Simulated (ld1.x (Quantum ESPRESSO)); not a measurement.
Ranking TM potentials for Po (Z = 84)

All share these settings but for the change named:

ld1.x (Quantum ESPRESSO) 7.5 input, shortened:

```
&input
   title='Po', zed=84., rel=1, dft='PBE', iswitch=3,
   config='[Xe] 4f14 5d10 6s2 6p4'
 /
 &inputp
   pseudotype=2, tm=.true., lloc=1,
   nlcc=.true.
 /
2
6S  1  0   2.00   0.00  1.50  1.50  0.0
6P  2  1   4.00   0.00  2.10  2.10  0.0
 &test
   configts(1)='6s2 6p4'
 /
```

Cutoff: the first of the cutoffs (Ry, on a coarse ladder) from which the occupation-weighted sum of valence levels, in a spherical-Bessel basis at the reference potential, stays within 10 and 1 mRy of its value at 400 Ry; the density cutoff is not measured.

The base gives 60 Ry.

Of 6 variants that were run, those that failed, showed a ghost or another fault, or gave nearly equal values are left out.

A variant can come out equal or close to the base.

(1) Rank these variants from softest to hardest (loose cutoff).
A. wave 6s (bound): rc 1.50 bohr becomes 6s (bound): rc 1.92 bohr
B. reference 6s1 6p5
C. wave 6p (bound): rc 2.10 bohr becomes 6p (bound): rc 2.82 bohr

## Answers

(1) A (30 Ry), B (40 Ry), C (60 Ry).

Time and hardware: 4 timed runs behind this took 1.5 to 2.2 s of wall time each, on one thread (processor not recorded).
